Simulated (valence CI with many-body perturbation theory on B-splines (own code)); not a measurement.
## Ds VIII: calculated level list

Level of theory: valence CI with perturbative core correlation (CI+MBPT): three valence electrons over a frozen Dirac-Fock core [Rn] 5f14, radial functions for each j: 7 s, 7 p, 8 d, 6 f, 4 g, 1 h, with the one-electron correlation potential Σ1 (screened to all orders), the two-electron term Σ2, the three-electron term Σ3, Breit, model QED; selected single and double excitations, second order for the rest, scaled by the run's own slope (own B-spline code, finite nucleus).

No measured spectrum was set against this ion. As an estimate, terms of the open shell hold to 2 to 4 % of their energy, and close levels can change places; different configurations can be misplaced against each other by 1,000 to 8,000 cm⁻¹. The list stops below the first excitations out of the core. The start configuration was taken from a lighter ion of the sequence.

Levels 46 to 58 of 58, with energies above the lowest level, (6d3/2^3) J=3/2. "Leading %" is the weight of the configuration and term that name the level; weights of strongly mixed levels are sums over their largest components and can fall short. In the jj column 3d3/2^4 stands for four electrons in 3d with j = 3/2. Lifetimes count E1, E2, E3, M1 and M2 decay at the calculated energies, and are blank where another channel may lead or the interval is too uncertain; long ones can be off by a factor of two.

```
No.  Configuration  Term    J  E (eV)  Leading %  Lifetime  Second component                Leading jj
 46          6d²7p   ²F°  7/2  28.091         38    100 ps    26 % 6d²7p ²G°  6d3/2 6d5/2 7p1/2 (90 %)
 47          6d²7p   ⁴D°  3/2  28.202         39    106 ps    24 % 6d²7p ²P°  6d3/2 6d5/2 7p1/2 (96 %)
 48          6d7s²    ²D  5/2  28.690         97   7.71 μs                           6d5/2 7s^2 (97 %)
 49          6d²7p   ²F°  7/2  30.907         31    104 ps    28 % 6d²7p ⁴D°      6d5/2^2 7p1/2 (91 %)
 50          6d²7p   ²G°  9/2  31.209         30    119 ps    28 % 6d²7p ²H°      6d5/2^2 7p1/2 (92 %)
 51          6d²7p   ²D°  3/2  31.493         25    106 ps    20 % 6d²7p ⁴P°      6d5/2^2 7p1/2 (93 %)
 52          6d²7p   ²F°  5/2  31.611         30    119 ps    28 % 6d²7p ²D°      6d5/2^2 7p1/2 (90 %)
 53          6d²7p   ⁴F°  3/2  32.344         34   48.8 ps    27 % 6d²7p ⁴D°      6d3/2^2 7p3/2 (95 %)
 54          6d²7p   ²F°  5/2  32.504         36   48.6 ps    32 % 6d²7p ⁴F°      6d3/2^2 7p3/2 (90 %)
 55          6d²7p   ⁴D°  1/2  32.553         69   48.0 ps    25 % 6d²7p ²P°      6d3/2^2 7p3/2 (95 %)
 56          6d²7p   ²G°  7/2  32.653         39   47.1 ps    24 % 6d²7p ⁴G°      6d3/2^2 7p3/2 (96 %)
 57          6d²7p   ²P°  1/2  34.134         69    107 ps    15 % 6d²7p ⁴D°      6d5/2^2 7p1/2 (86 %)
 58         6d7s7p   ⁴F°  3/2  34.189         72    136 ps   16 % 6d7s7p ²D°     6d3/2 7s 7p1/2 (93 %)
```

Cost: the run behind this needed 99 s of wall time on one thread of Intel Xeon at 2.3 GHz. The host was shared, so the time is rough.
